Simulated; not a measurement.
Trial structure: F2H6Si3 (intended: SMILES F[SiH2][Si@@H](F)[SiH3]), flat 2D drawing with 0.05 A of noise.

```xyz
11

F     -3.8679     0.0233     0.0533
Si    -1.8384     0.0193     0.0493
Si     0.0151     0.0352    -0.0218
F      0.0542    -1.9631    -0.0563
Si     1.9555     0.0854    -0.0066
H     -1.9030     1.5343     0.0472
H     -1.8811    -1.4610    -0.0079
H      0.0269     1.4883    -0.0728
H      1.9457    -1.3521    -0.0265
H      2.0129     1.4931     0.0003
H      3.4801     0.0973     0.0417
```
Charge 0, spin multiplicity 1.

Task: Does this structure survive relaxation with PBE0/def2-TZVP, restricted, and what comes out?

Result: After 32 energy evaluations the energy has fallen by 1464.1 kJ/mol and the intended bonds are there, as the stereoisomer F[SiH2][Si@H](F)[SiH3]. The end point (C1): minimum.

Final geometry:
```xyz
11

F     -3.2795    -0.0963    -0.2242
Si    -1.8804     0.0841     0.5412
Si    -0.0635    -0.3850    -0.8765
F     -0.0396    -1.9563    -1.2364
Si     1.9662     0.2171     0.1428
H     -1.7846     1.4972     0.9955
H     -1.8905    -0.8116     1.7262
H     -0.2177     0.3651    -2.1542
H      3.1145    -0.1492    -0.7272
H      1.9597     1.6905     0.3524
H      2.1155    -0.4557     1.4603
```

Another start of this set ends 0.97 kJ/mol lower at this level (same bonds; that end against this one: another conformation, F–Si–Si–Si torsions 47° against 171°; C1). Bonds are judged by distance (1.2 times the sum of covalent radii, 1.32 for bridging hydrogen, 1.5 where pieces are held stiffly; atoms across a flat four-ring of two O, N, S or halogen bridges, and doubly bridged s-block atoms, are not joined).
